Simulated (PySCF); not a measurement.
Isomers of [C7H7]+. Computed, not measured: TDDFT CAM-B3LYP/def2-SVPD, vertical, gas phase, core orbitals frozen in the response in PySCF 2.14.0, density-fitted response routines. Geometries: GFN2-xTB; one conformer of each isolated species. Triplets are in the Tamm–Dancoff approximation. Ions are computed without counter-ions or solvent.

A. `c1[cH+]ccccc1`
B. `C=C[C@@H]1C[c+]2cc21`
C. `C(C#CC)[c+]1cc1`
D. `C=Cc1c[c+]1C=C`

Lowest singlet levels (six at most, fewer where fewer were computed) with oscillator strengths:

1. 249 nm (f 0.000 summed over 2 states); 198 nm (f 0.000); 197 nm (f 0.001 summed over 2 states); 196 nm (f 0.007); 193 nm (f 1.286 summed over 2 states); T1 3.70 eV
2. 241 nm (f 0.612); 213 nm (f 0.137); 205 nm (f 0.000); 193 nm (f 0.120); 191 nm (f 0.000); 187 nm (f 0.001); T1 3.20 eV
3. 397 nm (f 0.000); 291 nm (f 0.026); 256 nm (f 0.005); 222 nm (f 0.026); 208 nm (f 0.005); 202 nm (f 0.039); T1 2.29 eV
4. 278 nm (f 0.000); 249 nm (f 0.165); 235 nm (f 0.005); 223 nm (f 0.096); 179 nm (f 0.000); 178 nm (f 0.001); T1 3.89 eV

Problem. Match each spectrum to its molecule.

Solution. 1 = A, 2 = D, 3 = B, 4 = C.
- A: S1 at 4.99 eV, HOMO-1/HOMO→LUMO/LUMO+1 (≥78%); Löwdin shares by element: HOMO (one of a set within 0.03 eV) carbon 73% or more (atoms not listed hold the other 27%); LUMO (one of a set within 0.03 eV) carbon 68% or more (atoms not listed hold the other 32%); HOMO -15.01 and LUMO -6.67 eV; point group D7h, 4 of its 8 listed states under f = 0.0005.
- B: S1 at 3.12 eV, HOMO-1→LUMO (94%); Löwdin shares by element: HOMO carbon 83% or more (atoms not listed hold the other 17%); LUMO carbon 87% or more; HOMO -13.70 and LUMO -6.55 eV.
- C: S1 at 4.46 eV, HOMO-1/HOMO→LUMO/LUMO+1 (≥91%); Löwdin shares by element: HOMO (one of a set within 0.03 eV) carbon 81% or more (atoms not listed hold the other 19%); LUMO (one of a set within 0.03 eV) carbon 78% or more (atoms not listed hold the other 22%); HOMO -13.37 and LUMO -5.30 eV.
- D: S1 at 5.15 eV, HOMO→LUMO (97%); Löwdin shares by element: HOMO carbon 68% or more (atoms not listed hold the other 32%); LUMO carbon 72% or more (atoms not listed hold the other 28%); HOMO -13.86 and LUMO -6.17 eV; point group Cs, 2 of its 6 listed states under f = 0.0005.

A slash joins orbitals within 0.01 eV of each other, whose weights are summed (≥ marks a lower bound).

Run times: 4 timed runs behind this (TDDFT CAM-B3LYP/def2-SVPD; inputs of 14 atoms) needed 26 to 37 s of wall time each, on one thread of Intel Xeon Platinum 8375C (where recorded). Some hosts were shared with other jobs, which can slow a run.
